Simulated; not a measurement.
Fm LXXXVIII, configuration [Ne] 3s2 3p1. All-electron calculation, Dirac Kohn-Sham, exchange-only PBE, spin-unpolarised, spherical densities, finite nucleus; open shells fill j = l - 1/2 first; Fermi nuclear charge, rms radius 5.89 fm (estimated from 0.836 A^(1/3) + 0.57 fm). Program: a radial shooting solver on a logarithmic mesh with Libxc functionals.

Normalised radial functions P(r) = r R(r) (large component), r in bohr:

```
   r/bohr * 3p1/2 (the largest magnitude, 3.23, reaches the edge; | marks zero)
 0.001463                             | *
 0.001802                             | *
 0.002236                             |  *
 0.002775                             |   *
 0.003444                             |   *
  0.00424                             |    *
 0.005263                             |      *
 0.006531                             |       *
 0.008042                             |         *
 0.009981                             |           *
  0.01239                             |             *
  0.01537                             |              *
  0.01893                             |                *
  0.02349                             |                *
  0.02916                             |              *
  0.03618                             |         *
  0.04455                             |  *
  0.05529                       *     |
  0.06862             *               |
  0.08517     *                       |
   0.1049  *                          |
   0.1301     *                       |
   0.1615            *                |
   0.1989                   *         |
   0.2468                         *   |
   0.3063                            *|
   0.3802                             *
```

3p1/2: eigenvalue -14346.2 eV, 1 radial node at r = 0.0484 bohr, <r> = 0.112 bohr, 90 % of the charge inside 0.169 bohr.

Run time: the run behind this needed 0.06 s on one thread (processor not recorded).
